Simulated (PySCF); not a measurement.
Compound: C5H6F2.
SMILES with atom numbers: `[F:1][CH2:2][C@@:3]12[CH2:4][C@@H:5]1[C@@H:6]2[F:7]` (hydrogens: H8, H9 on C2; H10, H11 on C4; H12 on C5; H13 on C6)

Method: PBE0-D3(BJ)/def2-SVP geometry optimisation, gas phase (PySCF); density fitting, grid level 1; the optimiser is geomeTRIC in internal coordinates, started from a GFN2-xTB structure with every atom displaced at random (about 0.01 Å).

Step 3: E = -10695.1971 eV
```
atom  x, y, z in Å  |  force x, y, z in eV/Å
F1      1.9679    1.2650   -0.7712    0.005   0.008  -0.023
C2      1.5188    0.2173   -0.0011    0.000  -0.015   0.041
C3      0.1529   -0.1886   -0.4224   -0.032   0.066  -0.030
C4     -1.1052   -0.3211    0.3794    0.021  -0.058   0.006
C5     -1.0429    0.6673   -0.7334    0.009   0.001   0.008
C6     -0.4489   -0.1971   -1.7668   -0.009  -0.025   0.009
F7     -1.1204   -1.2920   -2.2315   -0.001   0.004  -0.001
H8      1.5056    0.5309    1.0572   -0.004   0.016  -0.006
H9      2.2371   -0.6129   -0.1051   -0.003  -0.023   0.004
H10    -1.0771    0.0846    1.3979   -0.006  -0.007  -0.006
H11    -1.7130   -1.2261    0.2646    0.012   0.015   0.014
H12    -1.1444    1.7518   -0.7025   -0.006   0.006  -0.002
H13     0.1153    0.2843   -2.5723    0.014   0.012  -0.013
```

Step 4: E = -10695.1982 eV
```
atom  x, y, z in Å  |  force x, y, z in eV/Å
F1      1.9775    1.2492   -0.7894   -0.015  -0.046   0.027
C2      1.5184    0.2167   -0.0010    0.037   0.059   0.003
C3      0.1516   -0.1838   -0.4214    0.035   0.021  -0.050
C4     -1.1028   -0.3251    0.3793   -0.056  -0.035   0.036
C5     -1.0452    0.6681   -0.7309    0.004  -0.001  -0.001
C6     -0.4477   -0.1933   -1.7663   -0.038  -0.001   0.009
F7     -1.1159   -1.2889   -2.2339    0.002   0.007   0.002
H8      1.5055    0.5489    1.0519   -0.005   0.014  -0.014
H9      2.2306   -0.6202   -0.0900    0.000  -0.025   0.004
H10    -1.0800    0.0766    1.3994    0.012   0.007  -0.005
H11    -1.7104   -1.2296    0.2632    0.016  -0.003  -0.002
H12    -1.1512    1.7522   -0.6980   -0.010   0.000   0.000
H13     0.1152    0.2927   -2.5701    0.017   0.003  -0.008
```

Step 5: E = -10695.1994 eV
```
atom  x, y, z in Å  |  force x, y, z in eV/Å
F1      1.9939    1.2252   -0.8122   -0.026  -0.071   0.051
C2      1.5189    0.2168   -0.0009    0.047   0.084  -0.032
C3      0.1505   -0.1770   -0.4211    0.080  -0.017  -0.053
C4     -1.1006   -0.3304    0.3791   -0.093  -0.007   0.048
C5     -1.0492    0.6691   -0.7277    0.006  -0.006  -0.001
C6     -0.4475   -0.1871   -1.7661   -0.045   0.023   0.005
F7     -1.1111   -1.2837   -2.2373    0.001   0.004   0.000
H8      1.5044    0.5750    1.0433   -0.003   0.008  -0.009
H9      2.2209   -0.6311   -0.0672   -0.001  -0.014   0.009
H10    -1.0816    0.0669    1.4008    0.022   0.015  -0.003
H11    -1.7047   -1.2368    0.2609    0.017  -0.011  -0.014
H12    -1.1629    1.7524   -0.6916   -0.014  -0.004   0.002
H13     0.1147    0.3041   -2.5675    0.010  -0.004  -0.003
```

Step 6: E = -10695.2006 eV
```
atom  x, y, z in Å  |  force x, y, z in eV/Å
F1      2.0186    1.1886   -0.8412   -0.022  -0.058   0.051
C2      1.5203    0.2174   -0.0007    0.031   0.069  -0.050
C3      0.1500   -0.1683   -0.4223    0.087  -0.051  -0.042
C4     -1.0975   -0.3371    0.3789   -0.087   0.020   0.034
C5     -1.0552    0.6697   -0.7234    0.011  -0.004   0.004
C6     -0.4488   -0.1777   -1.7669   -0.036   0.037   0.010
F7     -1.1060   -1.2755   -2.2433   -0.001  -0.003  -0.002
H8      1.5010    0.6117    1.0303    0.001   0.002  -0.001
H9      2.2071   -0.6454   -0.0314    0.001  -0.001   0.013
H10    -1.0802    0.0557    1.4024    0.022   0.015   0.000
H11    -1.6942   -1.2478    0.2576    0.009  -0.012  -0.019
H12    -1.1815    1.7516   -0.6821   -0.015  -0.006   0.001
H13     0.1120    0.3206   -2.5653   -0.001  -0.009   0.002
```

**Question.** Estimate the geometry and energy of step 7. (The exact step hangs on the optimiser's Hessian estimate; all steps are aligned on step 6, rigid shifts and turns removed.)

**Answer.** E = -10695.2012 eV, largest force 0.072 eV/Å
```
atom  x, y, z in Å  |  force x, y, z in eV/Å
F1      2.0326    1.1700   -0.8524   -0.008  -0.021   0.019
C2      1.5215    0.2180   -0.0006    0.003   0.027  -0.026
C3      0.1508   -0.1651   -0.4245    0.051  -0.045  -0.023
C4     -1.0961   -0.3400    0.3786   -0.040   0.023   0.011
C5     -1.0578    0.6696   -0.7214    0.013   0.001   0.010
C6     -0.4510   -0.1729   -1.7680   -0.013   0.029   0.008
F7     -1.1056   -1.2712   -2.2466   -0.003  -0.006  -0.002
H8      1.4976    0.6294    1.0237    0.001  -0.001   0.002
H9      2.2010   -0.6513   -0.0109    0.001   0.004   0.008
H10    -1.0763    0.0516    1.4025    0.011   0.007   0.002
H11    -1.6880   -1.2535    0.2552    0.001  -0.006  -0.011
H12    -1.1915    1.7505   -0.6772   -0.010  -0.005  -0.001
H13     0.1084    0.3283   -2.5657   -0.006  -0.007   0.002
```

The energy changes by -0.0006 eV. The first-order estimate −F·Δx gives -0.0009 eV and the mean of the old and new forces, exact on a quadratic surface, -0.0006 eV. The step makes an angle of 84° with the force vector and moves no atom by more than 0.026 Å.

The cost below is that of the whole optimisation. Hardware: an Arm Neoverse V2 with one thread, no GPU, shared host with 192 logical CPUs at a one-minute load of 38. Cost: 49 s wall, 0.51 GiB resident at most.
